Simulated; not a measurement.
Reactions of `N[CH2][ZnH]`.

Isolated molecules relaxed with PBE0-D4/def2-TZVP; ΔE leaves out vibrations. CCSD(T)/CBS adds triple-zeta CCSD(T) − MP2 to the extrapolated MP2 energy (def2 sets, frozen cores). This one scheme is used for every species. Double bonds are as drawn, so ΔE can hold a change between cis and trans. DFT in def2-TZVPP. Scalar relativity is left out up to krypton. Each species was taken in one conformer, which may not be the lowest.

| reaction | CCSD(T)/CBS(def2) (kcal/mol) |
| --- | --- |
| `N[CH2][ZnH]` + `CBCOC` → `CO[CH2][ZnH]` + `CBCN` | 0.3 |
| `N[CH2][ZnH]` + `[SiH3]O[SiH3]` → `[SiH3][O][ZnH]` + `NC[SiH3]` | ? |
| `N[CH2][ZnH]` + `BSCO` → `B[S][Zn][CH2]N` + CH₃OH | -31.0 |
| `N[CH2][ZnH]` + H–F → `F[CH2][ZnH]` + NH₃ | 3.7 |
| `N[CH2][ZnH]` + `BS` → `B[S][ZnH]` + CH₃NH₂ | -31.6 |
| `N[CH2][ZnH]` + `C/C=C(/C)F` → `C/C(F)=[CH]\[ZnH]` + `CCN` | -8.4 |
| `N[CH2][ZnH]` + `BC` → `C[BH][ZnH]` + CH₃NH₂ | ? |

Task: Fill in the missing values. (An estimate is asked.)

Result: The calculation gave: `N[CH2][ZnH]` + `[SiH3]O[SiH3]` → `[SiH3][O][ZnH]` + `NC[SiH3]`: +0.7 kcal/mol; `N[CH2][ZnH]` + `BC` → `C[BH][ZnH]` + CH₃NH₂: -1.7 kcal/mol.

Largest T1 diagnostic: 0.017, for `B[S][ZnH]`.

Wall times of runs on species here: PBE0-D4/def2-TZVP vibrational analysis (19 runs), 1.2 s to 3.1 min each. They ran on 2 to 4 threads of various AMD EPYC, Arm Neoverse and Intel Xeon processors (where recorded), plus one NVIDIA H100 GPU for one of the runs. Some shared hosts and GPUs; development build.
